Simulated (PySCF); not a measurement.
# How methods differ on the ionisation energy of Lr¹⁰¹⁺

Lr¹⁰¹⁺ 1s2 (1S) → Lr¹⁰²⁺ 1s1 (2S), as a difference of total energies. Computed with PySCF 2.14 in an uncontracted even-tempered set (16 s from 420 bohr⁻², ratio 2.2; 7 p from 630 bohr⁻², ratio 2.4; 4 d from 1900 bohr⁻², ratio 2.4; 3 f from 2800 bohr⁻², ratio 2.4; 3 g from 4300 bohr⁻², ratio 2.4), with the spin-free X2C one-electron Hamiltonian (Gaussian nucleus). Correlated levels: nothing frozen; virtual orbitals above 40 to 60 times the deepest correlated orbital energy dropped. The calculations carry no spin-orbit coupling.

```json
{"method": "UHF", "ionisation energy (eV)": "170715.9", "difference from reference (eV)": "+599.9"}
{"method": "LDA", "ionisation energy (eV)": "170579.6", "difference from reference (eV)": "+463.6"}
{"method": "PBE", "ionisation energy (eV)": "170777.8", "difference from reference (eV)": "+661.8"}
{"method": "PBE0", "ionisation energy (eV)": "170762.5", "difference from reference (eV)": "+646.5"}
{"method": "r2SCAN", "ionisation energy (eV)": "170762.0", "difference from reference (eV)": "+646.0"}
{"method": "TPSSh", "ionisation energy (eV)": "170764.0", "difference from reference (eV)": "+648.0"}
{"method": "M06-2X", "ionisation energy (eV)": "170792.8", "difference from reference (eV)": "+676.8"}
{"method": "MP2 (all electrons)", "ionisation energy (eV)": "170719.3", "difference from reference (eV)": "+603.3"}
{"method": "SCS-MP2 (all electrons)", "ionisation energy (eV)": "170720.0", "difference from reference (eV)": "+604.0"}
```

Reference: 170116 ± 8 eV (theoretical estimate listed by NIST; NIST Atomic Spectra Database, ionization energies).

For this ion Breit and QED terms and the two-electron picture change, all absent here, outweigh the differences among the correlated methods.
